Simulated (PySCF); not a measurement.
SMILES [SiH3]c1ccc([Si](Cl)(Cl)Cl)cc1 (GFN2-xTB optimised geometry):

```
18

Si    -0.475    -0.322     0.000
C     -1.080    -1.195    -1.563
C     -0.340    -2.218    -2.150
C     -0.787    -2.871    -3.282
C     -2.000    -2.524    -3.877
C     -2.744    -1.501    -3.290
C     -2.290    -0.853    -2.158
Si    -2.629    -3.433    -5.409
Cl    -3.748    -5.033    -4.863
Cl    -3.772    -2.196    -6.532
Cl    -1.070    -4.083    -6.523
H     -0.978    -1.048     1.170
H     -0.989     1.048     0.000
H      0.989    -0.322     0.000
H      0.605    -2.506    -1.713
H     -0.187    -3.658    -3.715
H     -3.687    -1.208    -3.730
H     -2.887    -0.061    -1.728
```

Level of theory: B3LYP/def2-SVP (PySCF 2.14.0).

Question: What are the frontier orbital energies and the dipole moment?

Answer: HOMO-2 -8.55 eV, HOMO-1 -7.48 eV, HOMO -7.46 eV, LUMO -1.39 eV, LUMO+1 -0.68 eV; dipole moment 1.63 D.

On the same geometry PBE/def2-SVP in PySCF gives HOMO-2 -7.43 eV, HOMO-1 -6.74 eV, HOMO -6.72 eV, LUMO -2.11 eV, LUMO+1 -1.46 eV; dipole moment 1.56 D.

Meta-Löwdin charges at B3LYP/def2-SVP: Si1 0.52, C2 -0.20, C3 -0.09, C4 -0.08, C5 -0.23, C6 -0.08, C7 -0.09, Si8 0.91, Cl9 -0.25, Cl10 -0.25, Cl11 -0.25, H12 -0.10, H13 -0.10, H14 -0.10, H15 0.10, H16 0.10, H17 0.10, H18 0.10.
